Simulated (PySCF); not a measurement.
Species: C7H8F (doublet state).
Geometry (GFN2-xTB, Å), atoms numbered from 1 in this order:
```
atom  x, y, z in Å
F1    -0.746    2.670    0.798
C2    -0.272    1.485    0.333
C3     1.061    1.262    0.440
C4     1.759    0.126    0.008
C5     1.241   -1.098   -0.450
C6    -0.033   -1.560   -0.376
C7    -1.189   -0.844    0.236
C8    -1.317    0.607   -0.253
H9     1.648    2.069    0.858
H10    2.837    0.205    0.028
H11    1.975   -1.773   -0.872
H12   -0.237   -2.549   -0.762
H13   -1.084   -0.840    1.326
H14   -2.110   -1.379   -0.003
H15   -1.245    0.620   -1.345
H16   -2.294    1.008    0.025
```

The species is `F[C]1C=CC=CCC1` [radical].

Theory: UKS B3LYP, pcH-1 on C F H, non-relativistic, mean-field spin-orbit, GIAO in PySCF. One conformer (not necessarily the lowest) at the GFN2-xTB geometry, without solvent, vibrations or thermal averaging. A GFN2-xTB geometry isn't a minimum of the functional, and hyperfine couplings can be far from their values at a DFT geometry. Stability of the SCF solution: not tested. ⟨S²⟩ is 0.787 where a pure state has 0.75.

Principal values of hyperfine tensors in MHz (contact and dipolar terms together), for some of the nuclei:

```tsv
atom	isotope	A1	A2	A3
F1	19F	-55.37	-34.81	306.60
H13	1H	46.96	49.98	52.98
C4	13C	4.65	7.29	129.91
H15	1H	43.46	46.42	49.58
C2	13C	7.02	7.46	124.04
C6	13C	2.96	4.89	109.96
C3	13C	-61.62	-28.65	-24.35
C5	13C	-61.18	-27.34	-22.59
```

Give the isotropic coupling of each nucleus in MHz and in mT (g = 2.0030), and the anisotropic part.

a_iso = (A1 + A2 + A3)/3, Ti = Ai − a_iso; 1 mT corresponds to 28.034 MHz.

| atom | a_iso (MHz) | a_iso (mT) | T1 | T2 | T3 |
| --- | --- | --- | --- | --- | --- |
| F1 | 72.14 | 2.573 | -127.51 | -106.95 | 234.46 |
| H13 | 49.97 | 1.782 | -3.02 | 0.01 | 3.01 |
| C4 | 47.28 | 1.687 | -42.63 | -39.99 | 82.63 |
| H15 | 46.49 | 1.658 | -3.03 | -0.06 | 3.09 |
| C2 | 46.18 | 1.647 | -39.15 | -38.71 | 77.87 |
| C6 | 39.27 | 1.401 | -36.31 | -34.38 | 70.69 |
| C3 | -38.21 | -1.363 | -23.41 | 9.56 | 13.86 |
| C5 | -37.03 | -1.321 | -24.14 | 9.70 | 14.45 |

What spin density at the nucleus of C4 lies behind its contact coupling (g_N = 1.40482)?

a_FC = (2μ0/3) gₑ μB g_N μN ρ(0)/(2S·h) = 800.24 MHz × g_N × ρ(0)/(2S), with ρ in bohr⁻³. With a_FC = 47.28 MHz and 2S = 1, ρ(0) = 0.04206 bohr⁻³.

H10 (1H, g_N = 5.58569) isn't in the table. Its spin density at the nucleus is -0.008046 bohr⁻³. What is its contact coupling?

By the same relation, a_FC = -36.0 MHz. Its full tensor has the principal values -56.44, -36.19, -15.26 MHz.

Which nucleus of the table has the largest anisotropic coupling, and what is its form?

F1: -127.5, -107.0, 234.5 MHz, rhombic: the two smaller values differ by 9 % of the largest.

In a single crystal, with the field along each principal axis of the tensor of H13 in turn, what first-order splitting does this nucleus give (isotropic g, quadrupole terms neglected)?

2 lines (I = 1/2), spaced by |A_i|/(g × 13.996): 1.67, 1.78, 1.89 mT along the axes of A1, A2 and A3.

Hardware: Arm Neoverse V1, one thread (shared host). Cost: 78 s wall (grids of density and orbitals included), 0.96 GiB resident at most.

The SMILES draws the unpaired electron on C2; the largest computed Mulliken spin population is on C4 (0.55 against 0.42).
